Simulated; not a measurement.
Species: Ac XVI. Configuration: [Xe] 4f14 5d6. Calculated with a radial shooting solver on a logarithmic mesh with Libxc functionals: Dirac Kohn-Sham, PBE, spin-unpolarised, spherical densities, point nucleus; open shells fill j = l - 1/2 first.

Unscreened Slater integrals over Kohn-Sham orbitals (cm^-1). Large and small components are both included. Empty in this configuration: 6s1/2.

| integral | value |
|---|---|
| F0(5d5/2,5d5/2) | 221800 |
| F2(5d5/2,5d5/2) | 118790 |
| F4(5d5/2,5d5/2) | 81676 |
| F0(5d5/2,5d3/2) | 224320 |
| F2(5d5/2,5d3/2) | 119980 |
| G2(5d5/2,5d3/2) | 119670 |
| G4(5d5/2,5d3/2) | 82289 |
| F0(5d5/2,5p3/2) | 233480 |
| F2(5d5/2,5p3/2) | 124060 |
| G1(5d5/2,5p3/2) | 155970 |
| G3(5d5/2,5p3/2) | 99141 |
| F0(5d5/2,5p1/2) | 241600 |
| G3(5d5/2,5p1/2) | 92609 |
| F0(5d5/2,6s1/2) | 171940 |
| G2(5d5/2,6s1/2) | 31533 |
| F0(5d3/2,5d3/2) | 226980 |
| F2(5d3/2,5d3/2) | 121440 |
| F0(5d3/2,5p3/2) | 236590 |
| F2(5d3/2,5p3/2) | 126330 |
| G1(5d3/2,5p3/2) | 159980 |
| G3(5d3/2,5p3/2) | 101760 |
| F0(5d3/2,5p1/2) | 245220 |
| G1(5d3/2,5p1/2) | 153130 |
| F0(5d3/2,6s1/2) | 172900 |
| G2(5d3/2,6s1/2) | 29229 |
| F0(5p3/2,5p3/2) | 247920 |
| F2(5p3/2,5p3/2) | 134390 |
| F0(5p3/2,5p1/2) | 258350 |
| G2(5p3/2,5p1/2) | 133690 |
| F0(5p3/2,6s1/2) | 176380 |
| G1(5p3/2,6s1/2) | 19575 |
| F0(5p1/2,5p1/2) | 271050 |
| F0(5p1/2,6s1/2) | 179590 |
| G1(5p1/2,6s1/2) | 16582 |
| F0(6s1/2,6s1/2) | 150280 |

Cost: the run behind this took 0.2 s of wall time on one thread (processor not recorded).
